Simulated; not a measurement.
C₁₃H₁₄O₂S, SMILES CCc1ccc2cccc(S(C)(=O)=O)c2c1. Atoms are numbered in the order given.

```xyz
30

C      3.9740    -1.9460     0.5374
C      3.3183    -1.3905    -0.7346
C      2.3763    -0.2474    -0.4440
C      2.8911     1.0608    -0.2284
C      2.0563     2.1086     0.0827
C      0.6533     1.9129     0.2016
C     -0.2226     2.9849     0.5219
C     -1.5794     2.7819     0.6342
C     -2.1215     1.4906     0.4301
C     -1.2958     0.4306     0.1165
S     -1.9570    -1.2276    -0.1446
C     -3.7380    -1.0941     0.0926
O     -1.4432    -2.0986     0.9227
O     -1.7348    -1.5947    -1.5507
C      0.1209     0.5976    -0.0111
C      1.0147    -0.4597    -0.3340
H      3.2114    -2.3265     1.2347
H      4.6644    -2.7707     0.2995
H      4.5460    -1.1652     1.0638
H      4.1019    -1.0493    -1.4324
H      2.7673    -2.1951    -1.2466
H      3.9677     1.2298    -0.3181
H      2.4599     3.1118     0.2408
H      0.2029     3.9792     0.6789
H     -2.2469     3.6100     0.8812
H     -3.1982     1.3559     0.5263
H     -4.1700    -0.4203    -0.6569
H     -3.9607    -0.7822     1.1199
H     -4.0838    -2.1228    -0.0763
H      0.6216    -1.4614    -0.5012
```

Geometry optimised at B3LYP-D3(BJ)/def2-SVP. The structure was generated by enumeration, and PubChem lists no compound with its InChIKey, so it may never have been made. One conformer was computed; it need not be the lowest.

Two levels are set side by side: PBE-D3(BJ)/def2-SVP and B3LYP-D3(BJ)/def2-SVP. Each level has its own optimised geometry; the coordinates shown are those of the second. Differences are taken from unrounded values.

```tsv
quantity	B3LYP-D3(BJ)
mean bond length (Å)	1.304
bond C1–C2 (Å)	1.535
bond C2–C3 (Å)	1.510
bond C3–C4 (Å)	1.422
bond C3–C16 (Å)	1.382
bond C4–C5 (Å)	1.375
bond C5–C6 (Å)	1.422
bond C6–C7 (Å)	1.421
bond C6–C15 (Å)	1.435
bond C7–C8 (Å)	1.376
bond C8–C9 (Å)	1.415
bond C9–C10 (Å)	1.380
bond C10–S11 (Å)	1.804
bond C10–C15 (Å)	1.432
bond S11–C12 (Å)	1.802
bond S11–O13 (Å)	1.470
bond S11–O14 (Å)	1.470
```

Task: What does PBE-D3(BJ) give, and how far is it from B3LYP-D3(BJ)? (Estimate from the structure and the level; the computed values follow.)

Result: 
```csv
quantity,PBE-D3(BJ),PBE-D3(BJ) minus B3LYP-D3(BJ)
mean bond length (Å),1.311,0.007
bond C1–C2 (Å),1.537,0.002
bond C2–C3 (Å),1.511,0.002
bond C3–C4 (Å),1.427,0.004
bond C3–C16 (Å),1.391,0.009
bond C4–C5 (Å),1.384,0.008
bond C5–C6 (Å),1.426,0.004
bond C6–C7 (Å),1.425,0.004
bond C6–C15 (Å),1.444,0.009
bond C7–C8 (Å),1.385,0.008
bond C8–C9 (Å),1.419,0.004
bond C9–C10 (Å),1.389,0.009
bond C10–S11 (Å),1.813,0.009
bond C10–C15 (Å),1.436,0.004
bond S11–C12 (Å),1.811,0.010
bond S11–O13 (Å),1.483,0.013
bond S11–O14 (Å),1.483,0.013
```

Exact exchange shortens and stiffens bonds; PBE has none. Differences between two approximate levels are no errors against the true value.
